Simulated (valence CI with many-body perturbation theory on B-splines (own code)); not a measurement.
**Which ion has this spectrum?**

A relativistic CI+MBPT calculation for an atom or ion with 32 electrons gives these levels (× 10³ cm⁻¹):

| J | Parity | E | g |
| --- | --- | --- | --- |
| 0 | even | 0.00 |  |
| 1 | even | 6855.7 | 1.49 |
| 2 | even | 6910.3 | 1.15 |
| 2 | odd | 8506.4 | 1.50 |
| 1 | odd | 8698.8 | 1.12 |
| 2 | odd | 9168.8 | 0.75 |
| 1 | odd | 9447.6 | 0.84 |
| 2 | odd | 10570 | 1.28 |
| 3 | odd | 10590 | 1.10 |
| 1 | even | 10838 | 0.47 |
| 2 | even | 10898 | 1.10 |
| 3 | even | 12203 | 1.33 |
| 2 | even | 12317 | 1.04 |
| 3 | even | 12999 | 0.81 |

The energies are calculated, and their last digits are not significant.

(1) Which is it?
A. Mt77+
B. Hs76+
C. Cn80+
D. Ds78+

Results:

(1) D. Ds78+, ground level (4s^2 4p1/2^2) J=0.

Run time: the calculation behind this needed 3 min of wall time on one thread of Arm Neoverse V2. The host was shared, so the time is rough.
